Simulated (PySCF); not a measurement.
Task: Write Cartesian coordinates for `N#Cc1cccoc1=O` as optimised with GFN2-xTB.

Result: 
```xyz
12
C6H3NO2 angstrom
N      3.4205    0.6435   -0.2526
C      2.3107    0.3739   -0.1668
C      0.9312    0.0858   -0.0632
C     -0.0012    1.0823   -0.0713
C     -1.3755    0.7570    0.0327
C     -1.7113   -0.5494    0.1360
O     -0.8275   -1.5380    0.1467
C      0.5383   -1.3195    0.0517
O      1.2667   -2.2709    0.0700
H      0.3060    2.1145   -0.1562
H     -2.1275    1.5256    0.0285
H     -2.7292   -0.9056    0.2185
```

Any rigid rotation of these coordinates is as good. Atoms count from 1 in this order. The C–O distances run from 1.198 Å (C8=O9, drawn double) to 1.386 Å (O7–C8, drawn aromatic), a spread of 0.188 Å. O7 (ring oxygen) is bent (angle 122.6°). The 9 heavy atoms lie in one plane (0.001 Å rms). The 6-membered ring C3–C4–C5–C6–O7–C8 has internal angles of 114.9° to 123.7° (sum 720°, against 720° for a flat polygon); it is planar, 0.00 Å rms from its mean plane, widest ring torsion 0°.

Bonds between heavy atoms (Å): N1≡C2 1.145, C2–C3 1.413, C3–C4 1.365, C4–C5 1.416, C5–C6 1.353, C6–O7 1.326, O7–C8 1.386, C8=O9 1.198, C3–C8 1.464.

The geometry is computed with GFN2-xTB (gas phase).

Point group: Cs (tolerance 0.08 Å). Not checked by GFN2-xTB frequencies.

The PBE0/pcSseg-1 NMR shielding run behind this (12 atoms in its input) took 20 s of wall time on one thread (processor not recorded).
